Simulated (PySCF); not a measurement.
**Spin–spin coupling constants**

Geometry:
```tsv
atom	x (Å)	y (Å)	z (Å)
F1	-2.326	0.786	1.239
C2	-1.850	-0.120	0.325
C3	-0.352	-0.256	0.479
C4	0.393	1.076	0.302
O5	1.735	0.804	-0.041
Ge6	1.778	-0.724	-0.965
O7	0.100	-1.161	-0.510
H8	-2.342	-1.093	0.483
H9	-2.084	0.232	-0.695
H10	-0.130	-0.658	1.488
H11	-0.101	1.673	-0.493
H12	0.368	1.666	1.230
H13	2.848	-1.657	-0.383
H14	1.858	-0.544	-2.488
```

Method: B3LYP/pcJ-1 (pcSseg-1 on Ge) (spin–dipole term only in couplings to heteroatoms)//PBE0-D3(BJ)/def2-SVP, PySCF 2.14.0 with density-fitted response routines; isolated molecule, single conformer, non-relativistic. Couplings are averaged over pairs made equivalent by symmetry, fast rotation or ring inversion, so a value needn't be that of the named pair in this geometry, while other rotamers aren't included; one pair stands for each set, and the list holds a selection of those of at least 1.5 Hz over up to four bonds, among pairs with at least one F or C or H atom (others weren't computed). One-bond C–F couplings come out tens of Hz too large with common functionals.

Isotopes: 19F, 13C, 1H, 17O. Couplings to quadrupolar nuclei such as 17O and 33S are rarely resolved in practice.

```csv
pair,bonds,J (Hz)
"F1, C2",1,?
"C2, C3",1,48.6
"C2, H8",1,159.1
"C2, H9",1,155.3
"C3, C4",1,?
"C3, O7",1,?
"C3, H10",1,?
"C4, O5",1,?
"C4, H11",1,146.3
"C4, H12",1,157.8
"F1, H9",2,54.3
"C2, O7",2,-14.1
"C2, H10",2,?
"C3, H8",2,-2.7
"O5, H12",2,?
"O5, H13",2,-12.5
"O7, H10",2,-6.3
"H8, H9",2,-9.7
"H13, H14",2,70.9
"C4, H8",3,9.0
"C4, H9",3,4.5
"O7, H12",3,?
"H8, H10",3,5.8
"H10, H11",3,10.8
"F1, H12",4,1.9
"H11, H13",4,-1.7
```

Estimate the withheld couplings, with signs.

Answers


- 1J(F1,C2) = -231.4 Hz (bond length 1.372 Å)
- 1J(C3,C4) = 35.0 Hz (bond length 1.537 Å)
- 1J(C3,O7) = 22.5 Hz (bond length 1.414 Å)
- 1J(C3,H10) = 149.8 Hz (bond length 1.109 Å, sp3 carbon)
- 1J(C4,O5) = 24.0 Hz (bond length 1.412 Å)
- 2J(C2,H10) = -1.9 Hz (angle at C3 109°)
- 2J(O5,H12) = -13.8 Hz (angle at C4 109°)
- 3J(O7,H12) = -2.1 Hz (dihedral angle 159°)

Relativistic effects of the heavier atoms present are left out.

Time and hardware: the PySCF run behind this (14 atoms in its input) needed 72 s on one thread of Arm Neoverse V1, with a peak memory of 1.2 GiB. The host was shared, so the time is rough.
